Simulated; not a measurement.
Isolated molecules relaxed with PBE0-D4/def2-TZVP; ΔE leaves out vibrations. CCSD(T)/CBS adds triple-zeta CCSD(T) − MP2 to the extrapolated MP2 energy (def2 sets, frozen cores). This one scheme is used for every species. Functionals use def2-TZVPP. One conformer a species, not always the lowest.

Consider the ligand exchange at a B–O bond: `COB(N)OC` + NH₃ → `COB(N)N` + CH₃OH.

```
     level  ΔE (kJ/mol)
r2SCAN0-D4         39.2
   ωB97X-V         39.0
  PBE-QIDH         37.4
   r2SCANh         39.0
```

Q: What does CCSD(T)/CBS give? (Best estimate.)

A: the program gave: +39.8 kJ/mol. The listed levels differ from it by -0.6, -0.8, -2.4, -0.8 kJ/mol.

Largest T1 diagnostic among the species: 0.011.

Leaving LDA and LC-ωPBE aside and taking each functional with its dispersion term where it has one, the values, not all of them listed here, spread over 8.4 kJ/mol, from HSE06-D4 to B97M-V. At CCSD(T), def2-SVP lies +8.8 kJ/mol from the extrapolated value and def2-TZVPP +2.2 kJ/mol.

CCSD(T)/CBS has its own doubt, a few kJ/mol and more with outer-core shells, so smaller differences from it don't rank the levels.

Wall-clock times of runs on species here (4 to 14 atoms): PBE0-D4/def2-TZVPP single point (4 runs), 0.46 to 2 s each; CCSD(T)/def2-TZVPP single point (4 runs), 1.6 s to 4.2 min each. They ran on 2 to 8 threads of various AMD EPYC and Arm Neoverse processors (where recorded). Some hosts were shared, and the program was a development build.
